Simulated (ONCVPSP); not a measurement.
# Logarithmic derivatives: berkelium (Bk), ONCV

ONCVPSP 4.0.1 input, shortened (lines: element, Z, core and valence counts, functional; n l f; lmax; l rc ep ncon nbas qcut; lloc lpopt rc5 dvloc0; l nproj debl; icmod fcfact rcfact), PW91, scalar-relativistic:

```
  Bk 97.00   13    4  -109134      upf
    1    0    2.00
    2    0    2.00
    2    1    6.00
    3    0    2.00
    3    1    6.00
    3    2   10.00
    4    0    2.00
    4    1    6.00
    4    2   10.00
    4    3   14.00
    5    0    2.00
    5    1    6.00
    5    2   10.00
    5    3    9.00
    6    0    2.00
    6    1    6.00
    7    0    1.75
    3
    0    2.35    0.00    4    7    5.40
    1    2.75    0.00    4    8    3.90
    2    2.25    0.37    4    8    5.10
    3    1.30    0.00    4    8   13.70
    4    5    1.15    0.00
    0    2    1.80
    1    2    3.80
    2    1    2.30
    3    2    2.40
    3    2.75    1.20
```

In the d channel the program set the typed energies aside and used 0.050 Ha.

The phase is arctan(r·R′/R) of the radial function R(r), unwrapped; energies in Ha, scanned from -4 to 5 Ha. A pole is an energy at which the radial function vanishes at the test radius. The pseudo phase is shifted by a multiple of π to meet the all-electron one at the reference energy, and phase errors are pseudo minus all-electron; the curves can meet again beyond the range given. Levels narrower than the energy grid can be missing from the lists of poles.

```json
{"channel": "s", "radius (bohr)": "2.39", "reference energy (Ha)": "-0.19", "poles, all-electron": "-1.94, 2.78", "poles, pseudo": "-1.94, 2.72", "unbroken range about the reference energy with phases within 0.05 rad": "below 4.1", "phase error 1 Ha above the reference energy (rad)": "-0.001"}
{"channel": "p", "radius (bohr)": "2.79", "reference energy (Ha)": "-0.93", "poles, all-electron": "-0.79, 2.50", "poles, pseudo": "-0.79, 1.03, 2.50", "unbroken range about the reference energy with phases within 0.05 rad": "below 0.3", "phase error 1 Ha above the reference energy (rad)": "-0.019"}
{"channel": "d", "radius (bohr)": "2.28", "reference energy (Ha)": "0.05", "poles, all-electron": "1.35", "poles, pseudo": "0.57, 1.55", "unbroken range about the reference energy with phases within 0.05 rad": "below 0.5", "phase error 1 Ha above the reference energy (rad)": "-3.104"}
{"channel": "f", "radius (bohr)": "1.32", "reference energy (Ha)": "-0.19", "poles, all-electron": "1.60", "poles, pseudo": "1.60", "unbroken range about the reference energy with phases within 0.05 rad": "the whole range", "phase error 1 Ha above the reference energy (rad)": "-0.000"}
```

Note: ghosts flagged at negative energy: s at -169.1 eV (a further GHOST(-) flag falls on a real empty level of the atom); GHOST(+) flagged for d at 16.3 eV, p at 28.4 eV. A true bound ghost makes a file unfit for plane-wave use.

Phases in the s channel:

```
E (Ha)  all-electron  pseudo
 -3.98         1.362   1.362
 -3.50         1.333   1.333
 -3.02         1.283   1.283
 -2.54         1.136   1.136
 -2.06        -1.374  -1.374
 -1.58        -1.759  -1.759
 -1.10        -1.888  -1.888
 -0.62        -2.071  -2.071
 -0.14        -2.545  -2.545
  0.34        -3.700  -3.701
  0.82        -4.301  -4.301
  1.30        -4.503  -4.504
  1.78        -4.601  -4.603
  2.26        -4.662  -4.666
  2.74        -4.708  -4.714
  3.22        -4.750  -4.760
  3.70        -4.792  -4.814
  4.18        -4.846  -4.901
  4.66        -4.933  -5.146
```

Run time: the ONCVPSP run behind this took 8.7 s of wall time on one thread (processor not recorded).
